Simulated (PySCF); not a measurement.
Compound: C2H6Cl2Si2.
Atom-mapped SMILES: `[Cl:1]/[CH:2]=[CH:3]/[SiH2:4][SiH2:5][Cl:6]` (hydrogens: H7 on C2; H8 on C3; H9, H10 on Si4; H11, H12 on Si5)

Level of theory: PBE0-D3(BJ)/def2-SVP geometry optimisation, gas phase in PySCF 2.14.0.

Task: What internal coordinates does the optimisation give?

Result: 
```csv
bond,length (Å)
Cl1–C2,1.724
C2=C3,1.335
C3–Si4,1.872
Si4–Si5,2.343
Si5–Cl6,2.077
C2–H7,1.095
C3–H8,1.097
"Si4–H9, Si4–H10",1.496
"Si5–H11, Si5–H12",1.493
```

Bonds in one row agree within 0.01 Å and their mean is given. A selection of angles:
```csv
angle,degrees
Cl1–C2–C3,124.1
Cl1–C2–H7,111.8
C3–C2–H7,124.2
C2–C3–Si4,123.1
C2–C3–H8,117.6
Si4–C3–H8,119.3
C3–Si4–Si5,111.0
C3–Si4–H9,110.5
Si5–Si4–H9,108.6
H9–Si4–H10,107.7
Si4–Si5–Cl6,107.1
Si4–Si5–H11,112.1
Cl6–Si5–H11,108.5
Cl6–Si5–H12,108.6
H11–Si5–H12,108.5
```

Torsions: Cl1–C2–C3–Si4 180° (antiperiplanar); C2–C3–Si4–Si5 0° (synperiplanar); C3–Si4–Si5–Cl6 179° (antiperiplanar).

Si5 (chlorine-bound silicon) is tetrahedral (angles from 107.1° to 112.1°). Of the pairs four or more bonds apart, Si5···H7 is among the closest relative to their van der Waals radii: 3.02 Å, 91 % of the sum of Bondi's values. Si4 (SiH2 silicon) is tetrahedral (angles from 107.7° to 111.0°). The 6 heavy atoms lie in one plane (0.006 Å rms).

Point group: Cs (every atom within 0.08 Å of its image). PBE0-D3(BJ)/def2-SVP frequencies: not computed here. One conformer, not necessarily the lowest.

Time and hardware: the PBE0-D3(BJ)/def2-SVP geometry optimisation behind this (12 atoms in its input) needed 49 s on one thread of Arm Neoverse V2, with a peak memory of 0.55 GiB. The host was shared, so the time is rough.
